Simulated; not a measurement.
## Reading a saddle point

A first-order saddle point of CH13ClGe4, closed shell, PBE0-D4/def2-TZVP, with one imaginary mode of 243i cm⁻¹:

```
19
angstrom
Ge -0.3431 -0.0611 -0.3133
Ge 1.9990 -0.1144 1.3737
Ge -0.2584 1.8208 -1.8353
Ge -2.2723 -0.5772 1.0560
C 0.5147 -1.6775 -1.0627
H 0.6089 0.7514 1.0100
Cl -0.6294 2.2625 1.4092
H 2.4708 0.8596 2.4534
H 1.6747 -1.4995 1.9413
H 2.9749 -0.1988 0.1958
H -1.5570 2.6160 -1.7170
H 0.9783 2.6604 -1.5072
H -0.1122 1.2603 -3.2712
H -2.8126 -1.9579 0.6112
H -1.8230 -0.6721 2.5159
H -3.3395 0.4935 0.8384
H 0.6493 -2.4670 -0.3234
H -0.1871 -2.0388 -1.8220
H 1.4639 -1.4599 -1.5527
```

Basis: def2-TZVPP and def2-QZVPP; cores frozen in the correlated methods. Filled d shells of the heavier atoms are correlated. The def2 sets are not built for correlating such inner shells, so the correlated values are less sure here. Extrapolation: Hartree–Fock as exp(−7.88 √X), correlation as X^−2.97.

**Question.** Which contacts change along the imaginary mode, and what lies on either side? (Judge from chemistry; the calculation decides.)

**Answer.** Computed: The step is CH₁₂Ge₄ ([CH3][Ge]([GeH3])([GeH3])[GeH3]) + HCl → CH₉ClGe₃ ([CH3][Ge]([Cl])([GeH3])[GeH3]) + GeH₄, with the molecules in contact on both sides. Shortening one way: Ge1–Cl7, Ge2–H6; lengthening the same way: Ge1–Ge2, H6–Cl7.
| pair | one side (Å) | saddle (Å) | other side (Å) |
| --- | --- | --- | --- |
| Ge1–Cl7 | 3.96 | 2.91 | 2.19 |
| Ge2–H6 | 3.06 | 1.68 | 1.53 |
| Ge1–Ge2 | 2.43 | 2.89 | 4.95 |
| H6–Cl7 | 1.29 | 1.99 | 3.52 |

**Question.** Which side is lower, and how far does the saddle lie above each? (To be estimated.)

**Answer.** By the calculation: The side with Ge1–Cl7, Ge2–H6 short is lower by 0.348 eV; the saddle lies 2.025 eV above it and 1.677 eV above the other (CCSD(T) at an estimated basis limit (MP2 extrapolated from triple and quadruple zeta, plus CCSD(T) − MP2 in triple zeta); electronic energies).

T1 diagnostic: at most 0.013.

Labels in which every atom is bracketed show which atoms are joined, not bond orders.

For scale, one of the runs: CCSD(T)/def2-TZVPP, 447 basis functions, launched by `dft run in.yaml --threads 5 --pin off --events-out ev --progress --plain --max-ram 66560MiB --backend cuda --devices 0, --max-vram 37GiB`. Time: 59 s of wall clock on 5 CPU threads of an AMD EPYC 7R13 and a share of one NVIDIA H100; the host was shared. Peak host memory: 1.1 GiB.
